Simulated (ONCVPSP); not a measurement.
**How hard is this cerium ONCV potential?**

```
Element                 : Ce
Generator               : ONCVPSP 4.0.1
Type                    : optimised norm-conserving Vanderbilt (ONCV)
Functional              : PBE
Relativity              : scalar-relativistic
Frozen core             : [Kr] 4d10 5s2
Valence charge          : 10
Reference configuration : 4f1 5p6 5d1 6s2
Partial waves           : 6s: rc 3.10 bohr, ncon 4, nbas 8, qcut 1.6 1/bohr, 2 projectors, debl 0.7 Ha; 5p: rc 1.85 bohr, ncon 4, nbas 7, qcut 5.3 1/bohr, 3 projectors, debl 1 Ha; 5d: rc 3.20 bohr, ncon 4, nbas 9, qcut 4.2 1/bohr, 1 projector; 4f: rc 1.45 bohr, ncon 5, nbas 10, qcut 12.8 1/bohr, 2 projectors, debl 0.5 Ha
Local potential         : polynomial inside 1.25 bohr (lpopt 5, dvloc0 2 Ha)
Core correction         : Teter function, parameters optimised by the program
```

**Question.** For each optimised wave give the share of its norm inside rc, the residual kinetic energy above qcut (Ha) and the cutoffs (Ha) for errors of 10, 1, 0.1 and 0.01 mHa per electron.

**Answer.**

| wave | norm inside rc | residual KE | 10 mHa | 1 mHa | 0.1 mHa | 0.01 mHa |
| --- | --- | --- | --- | --- | --- | --- |
| 6s | 0.193 | 1.6e-03 | 0.7 | 1.7 | 8.9 | 18.3 |
| s projector 2 | 0.279 | 8.1e-02 | 4.5 | 21.8 | 26.0 | 34.3 |
| 5p | 0.610 | 5.9e-04 | 9.2 | 13.3 | 34.9 | 43.8 |
| p projector 2 | 0.091 | 2.4e-04 | 5.0 | 11.8 | 16.3 | 36.5 |
| p projector 3 | 0.080 | 6.3e-04 | 8.7 | 13.3 | 24.9 | 61.0 |
| 5d | 0.654 | 1.7e-06 | 4.3 | 5.8 | 7.0 | 8.2 |
| 4f | 0.781 | 5.5e-06 | 58.3 | 67.3 | 73.8 | 80.8 |
| f projector 2 | 0.027 | 4.4e-07 | 43.8 | 56.5 | 66.6 | 73.6 |

The occupied waves need 67 Ha and 74 Ha for 1 and 0.1 mHa. Note: ghosts flagged at negative energy: s at -120.7 eV; GHOST(+) flagged for s at 7.9 eV, p at 158.1 eV. A true bound ghost makes a file unfit for plane-wave use. 1 of 4 tests not solved or not reliable.

The ONCVPSP run behind this took 10 s on one thread (processor not recorded).
